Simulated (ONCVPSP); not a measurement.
Cutoff test, promethium (Pm), ONCV

promethium, optimised norm-conserving Vanderbilt (ONCV), made with ONCVPSP 4.0.1 (LDA (Perdew-Zunger), scalar-relativistic). Core [Kr] 4d10 4f4, reference 5s2 5p6 5d2 6s1. Waves: 5s+6s: rc 1.90 bohr, ncon 4, nbas 8, qcut 6.2 1/bohr, 2 projectors; 5p: rc 1.90 bohr, ncon 3, nbas 6, qcut 4.4 1/bohr, 1 projector; 5d: rc 3.05 bohr, ncon 3, nbas 8, qcut 4.3 1/bohr, 1 projector. Local part: polynomial inside 1.55 bohr (lpopt 5, dvloc0 6 Ha). Core correction: none.

Problem. For each optimised wave give the share of its norm inside rc, the residual kinetic energy above qcut (Ha) and the cutoffs (Ha) for errors of 10, 1, 0.1 and 0.01 mHa per electron.

Solution.

```json
{"wave": "5s", "norm inside rc": "0.856", "residual KE": "7.1e-06", "10 mHa": "11.2", "1 mHa": "14.3", "0.1 mHa": "16.6", "0.01 mHa": "19.7"}
{"wave": "6s", "norm inside rc": "0.040", "residual KE": "2.6e-06", "10 mHa": "8.3", "1 mHa": "12.5", "0.1 mHa": "15.5", "0.01 mHa": "17.9"}
{"wave": "5p", "norm inside rc": "0.707", "residual KE": "7.2e-04", "10 mHa": "4.4", "1 mHa": "8.5", "0.1 mHa": "30.8", "0.01 mHa": "63.1"}
{"wave": "5d", "norm inside rc": "0.585", "residual KE": "1.7e-06", "10 mHa": "4.6", "1 mHa": "6.2", "0.1 mHa": "7.4", "0.01 mHa": "8.7"}
```

The occupied waves need 14 Ha and 31 Ha for 1 and 0.1 mHa.

Cost: the ONCVPSP run behind this needed 5.2 s of wall time on one thread (processor not recorded).
